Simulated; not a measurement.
Results of a calculation; reference values are marked as such.
Q: The table gives one normalised radial function P(r) = r R(r) of Bh in [Rn] 5f14 6d5 7s2 (r in bohr). Code: a radial shooting solver on a logarithmic mesh with Libxc functionals. Model: non-relativistic Kohn-Sham, MS2 meta-GGA, spin-polarised, spherical densities, point nucleus; open shells are filled with parallel spins first (spin-orbit coupling, left out, can overturn this in heavy ions); meta-GGA in the generalised Kohn-Sham scheme; relativity is left out, which matters for an element this heavy.

| r | P |
|---|---|
| 0.0007646 | 0.0000 |
| 0.0008972 | 0.0000 |
| 0.001061 | 0.0000 |
| 0.001246 | 0.0000 |
| 0.001462 | 0.0000 |
| 0.001715 | 0.0000 |
| 0.002029 | 0.0001 |
| 0.002381 | 0.0001 |
| 0.002794 | 0.0001 |
| 0.003305 | 0.0002 |
| 0.003879 | 0.0003 |
| 0.004552 | 0.0005 |
| 0.005385 | 0.0009 |
| 0.006319 | 0.0014 |
| 0.007415 | 0.0021 |
| 0.008702 | 0.0033 |
| 0.01029 | 0.0051 |
| 0.01208 | 0.0078 |
| 0.01418 | 0.0117 |
| 0.01677 | 0.0176 |
| 0.01968 | 0.0257 |
| 0.02309 | 0.0368 |
| 0.02732 | 0.0524 |
| 0.03206 | 0.0714 |
| 0.03762 | 0.0944 |
| 0.04415 | 0.1202 |
| 0.05222 | 0.1473 |
| 0.06129 | 0.1683 |
| 0.07192 | 0.1777 |
| 0.08508 | 0.1662 |
| 0.09984 | 0.1275 |
| 0.1172 | 0.0591 |
| 0.1386 | -0.0386 |
| 0.1626 | -0.1383 |
| 0.1909 | -0.2166 |
| 0.224 | -0.2423 |
| 0.2649 | -0.1888 |
| 0.3109 | -0.0614 |
| 0.3649 | 0.1109 |
| 0.4316 | 0.2784 |
| 0.5065 | 0.3613 |
| 0.5944 | 0.3274 |
| 0.7031 | 0.1643 |
| 0.8251 | -0.0765 |
| 0.9683 | -0.3397 |
| 1.136 | -0.5659 |
| 1.344 | -0.7204 |
| 1.577 | -0.7718 |
| 1.851 | -0.7414 |
| 2.19 | -0.6482 |
| 2.57 | -0.5306 |
| 3.016 | -0.4077 |
| 3.567 | -0.2934 |
| 4.186 | -0.2100 |
| 4.912 | -0.1367 |
| 5.765 | -0.0805 |
| 6.819 | -0.0411 |
| 8.003 | -0.0192 |
| 9.391 | -0.0078 |
| 11.11 | -0.0025 |
| 13.04 | -0.0007 |

Which n and l does it have? It may be an empty orbital.

A: n = 6, l = 2: the number of nodes gives n - l - 1 = 3, the rise at small r (about r^(l+1)) gives l, and the extent must fit the shell. The curve is that of 6d down; the table hardly tells the two spins apart. 6d down (empty): eigenvalue -5.536 eV, 3 radial nodes at r = 0.130, 0.330, 0.787 bohr, <r> = 2.11 bohr, 90 % of the charge inside 3.32 bohr.

Cost: the run behind this took 0.43 s (wall time) on one thread (processor not recorded).
